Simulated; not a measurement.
Reactions of C$_{3}$H$_{6}$FIn (`C=[CH][In]([CH3])[F]`).

Program: an electronic-structure code. Geometries: PBE0-D4/def2-TZVP. ΔE: electronic, gas phase. CCSD(T)/CBS adds triple-zeta CCSD(T) − MP2 to the extrapolated MP2 energy (def2 sets, frozen cores). This one scheme is used for every species, atoms too. For atomizations the MP2-based limit and the directly extrapolated one differ by several kJ/mol either way, and by 10 to 25 for some Ge, Se and Sn compounds, so smaller differences from it don't rank the levels. Open shells (•) are unrestricted, without spin–orbit coupling. Spin–orbit coupling would lower the free atoms: a little for C, F; strongly for In. Elements past krypton have def2 core potentials. Bonds to Br, In are less sure, by a few kJ/mol each and by 10 to 20 or more in all where they break to atoms, as the def2 sets lack core-valence functions. Scalar relativity is left out up to krypton. Each species was taken in one conformer, which may not be the lowest.

Question: Order these by ΔE at CCSD(T)/CBS, lowest first. (Estimate.)
A. `C=[CH][In]([CH3])[F]` → 3 C• + F• + 6 H• + In•
B. `C=[CH][In]([CH3])[F]` + H₂ → `C=[CH][InH][CH3]` + H–F
C. `C=[CH][In]([CH3])[F]` + `C#CO` → `C#C[O][In]([CH3])[F]` + `C=C`
D. `C=[CH][In]([CH3])[F]` + `O=C[SiH](O)O` → `CO[SiH](O)C=O` + `C=[CH][InH][F]`
E. `C=[CH][In]([CH3])[F]` + HCl → `C=[CH][In]([CH3])[Cl]` + H–F
F. `C=[CH][In]([CH3])[F]` + HBr → `[CH3][In]([F])[Br]` + `C=C`

Answer: F (-146.8 kJ/mol), C (-67.4 kJ/mol), E (-57.7 kJ/mol), B (+72.9 kJ/mol), D (+90.0 kJ/mol), A (+4069.8 kJ/mol).

Largest T1 diagnostic: 0.016, for `C#C[O][In]([CH3])[F]`.

Wall-clock times of runs on species here (2 to 12 atoms): PBE0-D4/def2-TZVP relaxation (14 runs), 0.15 s to 2.5 min each; PBE0-D4/def2-TZVP vibrational analysis (13 runs), 0.15 s to 4.8 min each. They ran on 2 to 4 threads of various AMD EPYC, Arm Neoverse and Intel Xeon processors (where recorded). Some hosts were shared, and the program was a development build.
